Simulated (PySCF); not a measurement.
Parent: `[BH:1]1[CH:2]=[CH:3][CH:4]=[CH:5]1`, C4H5B.

Theory: BHandHLYP/cc-pVDZ geometry optimisation, gas phase (PySCF). One conformer each, not checked by frequencies here.

| coordinate of the parent | value |
| --- | --- |
| B1–C2 | 1.579 Å |
| C2=C3 | 1.337 Å |
| C3–C4 | 1.511 Å |
| C4=C5 | 1.337 Å |
| B1–C5 | 1.579 Å |
| C2–B1–C5 | 104.6° |
| B1–C2–C3 | 106.0° |
| C2–C3–C4 | 111.7° |
| C3–C4–C5 | 111.7° |
| B1–C5–C4 | 106.0° |

Problem. How does the shared frame change in `[SiH3:1][C:2]1=[CH:3][BH:4][CH:5]=[CH:6]1`, C4H7BSi? Atoms pair as B1 = B4, C2 = C3, C3 = C2, C4 = C6, C5 = C5 (parent first).

Solution. 
```csv
parent,relative,value in the relative,change
B1–C2,B4–C3,1.585 Å,+0.006
C2=C3,C3=C2,1.344 Å,+0.007
C3–C4,C2–C6,1.523 Å,+0.012
C4=C5,C6=C5,1.337 Å,0.000
B1–C5,B4–C5,1.571 Å,-0.008
C2–B1–C5,C3–B4–C5,104.3°,-0.3
B1–C2–C3,B4–C3–C2,107.3°,+1.3
C2–C3–C4,C3–C2–C6,109.6°,-2.1
C3–C4–C5,C2–C6–C5,112.8°,+1.1
B1–C5–C4,B4–C5–C6,106.0°,0.0
```

Of the parent's bonds, C3–C4 changes most (+0.012 Å). Bonds of the relative outside the shared frame: Si1–C2 1.877 Å. Point group C2v → Cs.

Of two timed runs behind this (BHandHLYP/cc-pVDZ geometry optimisation; inputs of 10 to 13 atoms), the shorter took 21 s of wall time and the longer 31 s, on one thread of Arm Neoverse N1 or Arm Neoverse V1. The hosts were shared, so the times are rough.
